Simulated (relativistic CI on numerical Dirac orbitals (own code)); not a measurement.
## Radial parameters of Bh¹¹⁺

Method of calculation: Dirac-Coulomb-Breit CI, KLI orbitals optimised for each configuration, model QED, unscaled Slater integrals (own radial code, finite nucleus).

Slater integrals F^k, G^k are unscaled and averaged over j, outside the closed core [Xe] 4f14 5d10; ζ comes from projecting the Hamiltonian with its Breit term on Σ l·s of the shell.

- 5f10.6s2.6p6: F^2(5f,5f) = 132720, F^4(5f,5f) = 88911, F^6(5f,5f) = 66228, ζ(5f) = 10230 cm⁻¹; <r>(5f) = 0.7662, <r^2>(5f) = 0.6766 (bohr units).
- 5f12.6s2.6p4: F^2(5f,5f) = 130350, F^4(5f,5f) = 87161, F^6(5f,5f) = 64848, ζ(5f) = 9545, F^2(6p,6p) = 91357, F^2(5f,6p) = 83010, G^2(5f,6p) = 42925, G^4(5f,6p) = 34217, ζ(6p) = 196140 cm⁻¹; <r>(5f) = 0.7794, <r^2>(5f) = 0.7012, <r>(6p) = 1.174, <r^2>(6p) = 1.537 (bohr units).
- 5f11.6s2.6p5: F^2(5f,5f) = 131530, F^4(5f,5f) = 88037, F^6(5f,5f) = 65539, ζ(5f) = 9886.7, F^2(5f,6p) = 83412, G^2(5f,6p) = 42641, G^4(5f,6p) = 34099, ζ(6p) = 199590 cm⁻¹; <r>(5f) = 0.7727, <r^2>(5f) = 0.6887, <r>(6p) = 1.167, <r^2>(6p) = 1.518 (bohr units).

Averages of the first 9 configurations, taken without configuration mixing, which lowers the lowest level and can move excited configurations by several eV; other configurations of the list can lie among them:

```
  Configuration  Parity  States  Average energy above the lowest level (eV)
   5f10.6s2.6p6    even    1001                                        41.8
   5f12.6s2.6p4    even    1365                                        31.3
   5f11.6s2.6p5    even    2184                                        35.4
    5f12.6s.6p5     odd    1092                                        93.1
       5f12.6p6    even      91                                       159.1
    5f11.6s.6p6     odd     728                                        99.5
5f11.6s2.6p4.7s     odd   10920                                       116.5
 5f11.6s.6p5.7s    even    8736                                       180.1
    5f11.6p6.7s     odd     728                                       247.9
```

Run time: the calculation behind this needed 1.8 s on one thread (processor not recorded).
